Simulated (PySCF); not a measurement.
**Computed structure and properties of [Ho(CO3)]+**

System: [Ho(CO3)]+ (singlet in the valence; each metal's 4f electrons, 10 of them, lie in its core potential, out of spins and levels); start: template (C2v). Method: PySCF 2.14.0, RKS PBE0, Ho lcecp-1-SVP with ECP56, O def2-SVP, C def2-SVP; non-relativistic Hamiltonian with scalar-relativistic core potentials where named; density fitting; no spin-orbit coupling.

Input of the relaxation:

```python
mol = gto.M(atom='''
Ho     0.00000     0.00000    -0.75291
O      1.10000    -0.00000     1.41949
O     -1.10000     0.00000     1.41949
C      0.00000     0.00000     2.09949
O      0.00000     0.00000     3.34949''',
    basis={'Ho': 'lcecp-1-SVP', 'O': 'def2-SVP', 'C': 'def2-SVP'},
    ecp={'Ho': 'lcecp-1-SVP'},
    charge=1, spin=0)
mf = dft.RKS(mol, xc='PBE0')
mf.grids.atom_grid = (50, 194)  # f atoms: unpruned, at least (60, 302)
mf = mf.density_fit()  # fitting sets: Ho AutoAux, O def2-universal-JKFIT, C def2-universal-JKFIT
mf.conv_tol = 1e-08; mf.max_cycle = 55
mf.kernel(dm0)  # dm0: converged density of the start geometry
# quasi-Newton relaxation in Cartesian coordinates to a largest gradient under 0.00045 Eh/bohr, steps kept in the point group
```

Run from Python with OMP_NUM_THREADS=2; the lines above give its settings. Where DIIS fails, smearing, a level shift and second-order steps follow.
It took 21 s on 2 threads of Arm Neoverse V1 (shared host), from the converged density of the start.

Course of the relaxation:

```json
{"step": "0", "energy above end (eV)": "2.7047", "largest force component within the symmetry (eV/Å)": "6.504"}
{"step": "1", "energy above end (eV)": "1.2998", "largest force component within the symmetry (eV/Å)": "6.279"}
{"step": "2", "energy above end (eV)": "0.2387", "largest force component within the symmetry (eV/Å)": "4.814"}
{"step": "3", "energy above end (eV)": "0.0638", "largest force component within the symmetry (eV/Å)": "1.782"}
{"step": "4", "energy above end (eV)": "0.0069", "largest force component within the symmetry (eV/Å)": "0.705"}
{"step": "5", "energy above end (eV)": "0.0006", "largest force component within the symmetry (eV/Å)": "0.176"}
{"step": "6", "energy above end (eV)": "0.0000", "largest force component within the symmetry (eV/Å)": "0.079"}
{"step": "7", "energy above end (eV)": "0.0000", "largest force component within the symmetry (eV/Å)": "0.004"}
```

Relaxed geometry (C2v):

```xyz
5

Ho    0.0000    0.0000   -0.3918
O     1.0998    0.0000    1.2707
O    -1.0998    0.0000    1.2707
C     0.0000    0.0000    2.1064
O     0.0000    0.0000    3.2791
```

```csv
contact,Å
Ho1–O2 (CO3),1.993
```

On the finer grid (75, 302):

The HOMO is -12.60 eV and the LUMO is -8.38 eV. The dipole about the centre of mass is 10.42 D. The set of Mulliken populations of Ho1 outside the core potential is s 2.19, p 6.14, d 1.14, f 0.07 and the D3(BJ) dispersion energy (not in the energies) is -0.081 eV.

```
atom  Mulliken (e)  Löwdin (e)  spin (e)
 Ho1          1.47        1.31      0.00
  O2         -0.43       -0.20      0.00
  O3         -0.43       -0.20      0.00
  C4          0.51        0.13      0.00
  O5         -0.11       -0.04      0.00
```

The 4f levels lie in the core potential and are missing. Their spin isn't counted.

On the grid (50, 194), as all that follows. Harmonic modes: a minimum; lowest 136 cm⁻¹ (negative: unstable), highest 2020 cm⁻¹, zero-point energy 0.443 eV.

Rigid scan of CO3 along the line from its metal:

```tsv
distance to the donors' midpoint (Å)	energy (eV)
1.36	2.170
1.46	0.864
1.56	0.193
1.66	0.000
1.76	0.155
1.86	0.559
1.96	1.131
2.11	2.175
```

One start shape was tried, so this needn't be the lowest isomer.

An lcecp potential fixes the number of 4f electrons, so in runs with it no electron can move into or out of that shell.
